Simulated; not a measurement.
A set of 12 reactions (bond dissociation), with CCSD(T)/CBS values in kJ/mol:

| reaction | ΔE |
| --- | --- |
| `[OH][Al]([OH])[Br]` → `[OH][Al][OH]`• + Br• | 459.9 |
| `CO[Si](C)(F)[SeH]` → `C[O]`• + `C[Si](F)[SeH]`• | 523.5 |
| `[SH][GeH2][Cl]` → Cl• + `[SH][GeH2]`• | 417.0 |
| `[NH2][InH2]` → H• + `[NH2][InH]`• | 324.4 |
| `FC(F)I` → `F[C](F)I`• + H• | 446.3 |
| `O[SiH2]N[SiH3]` → `[NH][SiH3]`• + `O[SiH2]`• | 509.9 |
| `[CH3][Ga]([F])[F]` → `[CH3]`• + `[F][Ga][F]`• | 358.5 |
| `OO` → 2 `[OH]`• | 226.8 |
| `C=CC[TeH]` → H• + `C=CC[Te]`• | 313.9 |
| `CB([SiH3])[SiH3]` → `C[B][SiH3]`• + `[SiH3]`• | 354.6 |
| `[OH][InH][B](Cl)Cl` → `Cl[B]Cl`• + `[OH][InH]`• | 292.0 |
| `O[SiH]([SiH3])[SeH]` → `[SeH]`• + `O[SiH][SiH3]`• | 358.5 |

Computed with an electronic-structure code on PBE0-D4/def2-TZVP structures; ΔE is electronic, products minus reactants. CCSD(T)/CBS adds triple-zeta CCSD(T) − MP2 to the extrapolated MP2 energy (def2 sets, frozen cores). Small cases extrapolate CCSD(T) itself. Functionals use def2-TZVPP. B3LYP here is the variant with VWN-RPA as its local correlation; programs differ in this. No spin–orbit coupling; open shells (•) take unrestricted orbitals. Spin–orbit coupling would lower the free atoms: a little for Cl; clearly for Br. def2 core potentials past Kr. For Br, Ga, Ge, I, In, Se, Te outer-core shells are correlated without core-valence functions, so the limit isn't a true one: a few kJ/mol of doubt a bond, and 10 to 20 or more in all where bonds break to atoms. Scalar relativity is left out up to krypton. Each species was taken in one conformer, which may not be the lowest.

Q: Give the mean, mean absolute and largest difference (level minus CCSD(T)/CBS, kJ/mol) for: PBE-D4, r2SCAN-D4, ωB97X-V, B2PLYP, PBE, r2SCAN, PBE0, B3LYP, HF/def2-TZVPP, CCSD/def2-TZVPP, CCSD(T)/def2-TZVPP, MP2/def2-QZVPP, HF/CBS(def2), CCSD/CBS(def2). (Estimate.)

A: the program gave:
```csv
level,mean,mean absolute,largest
PBE-D4,-20.0,26.1,-51.2
r2SCAN-D4,-27.5,27.5,-47.8
ωB97X-V,-7.0,7.7,-19.7
B2PLYP,-21.6,21.6,-30.4
PBE,-25.7,31.6,-62.7
r2SCAN,-29.1,29.1,-51.2
PBE0,-25.8,25.8,-52.1
B3LYP,-33.8,33.8,-59.4
HF/def2-TZVPP,-124.1,124.1,-231.1
CCSD/def2-TZVPP,-20.3,20.3,-32.5
CCSD(T)/def2-TZVPP,-12.5,12.5,-17.5
MP2/def2-QZVPP,7.6,12.6,31.4
HF/CBS(def2),-124.8,124.8,-232.2
CCSD/CBS(def2),-7.9,7.9,-22.6
```

The largest T1 diagnostic in the set is 0.021, for `[OH][InH]`• (customary mark 0.045).

CCSD(T)/CBS is a level of theory with its own doubt, and the functionals carry their triple-zeta basis error, so these figures describe this set and don't rank the functionals.

Wall-clock times of runs on species here (2 to 13 atoms): PBE-D4/def2-TZVPP single point (30 runs), 0.45 to 8.6 s each on 2 to 4 threads, plus one NVIDIA H100 GPU for 2 of the runs; wB97X-V/def2-TZVPP single point (30 runs), 0.86 to 29 s each on 2 to 4 threads, plus one NVIDIA H100 GPU for 2 of the runs; MP2/def2-QZVPP single point (22 runs), 5.5 to 79 s each on 2 to 4 threads, plus one NVIDIA H100 GPU for 2 of the runs; PBE0-D4/def2-TZVP vibrational analysis (27 runs), 2.7 s to 2.5 min each on 2 to 4 threads, plus one NVIDIA H100 GPU for 2 of the runs. They ran on various AMD EPYC, Arm Neoverse and Intel Xeon processors (where recorded). Some hosts and some GPUs were shared, so the times are rough. The program was a development build.
